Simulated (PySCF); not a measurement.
Br2Ge (SMILES [Br][Ge][Br]), singlet, at a GFN2-xTB geometry, with bond 3-1 at 1.8 times its length.

Input for PySCF:
```python
from pyscf import gto, scf

mol = gto.Mole()
mol.atom = '''
    Ge    0.01682949    0.00687689    1.03311619
    Br    1.00009172   -1.51961211   -0.47860423
    Br   -1.84132522    2.71848289   -1.66521940
'''
mol.basis = '3-21g'
mol.verbose = 4
mol.build()

mf = scf.RHF(mol)
mf.kernel()
mo_i, mo_e, stable_i, stable_e = mf.stability(internal=True, external=True, return_status=True, nroots=6, tol=1e-6)
print('internally stable:', stable_i, ' externally stable:', stable_e)
if not stable_e:
    umf = mf.to_uhf() if not hasattr(mf, 'xc') else mf.to_uks()
    umf.scf_summary = {}
    umf.kernel(umf.make_rdm1(mo_e, umf.mo_occ))
```

Task: What is the computed number of basis functions (HF/3-21G in PySCF)?

Result: 66

Task: What is the computed dipole moment of the restricted solution (RHF/3-21G), which is unstable towards UHF at this stretched bond?

Result: 11.84 D

Task: What is the nuclear repulsion energy at this geometry (it depends on neither method nor basis)?

Result: 513.9536 Eh
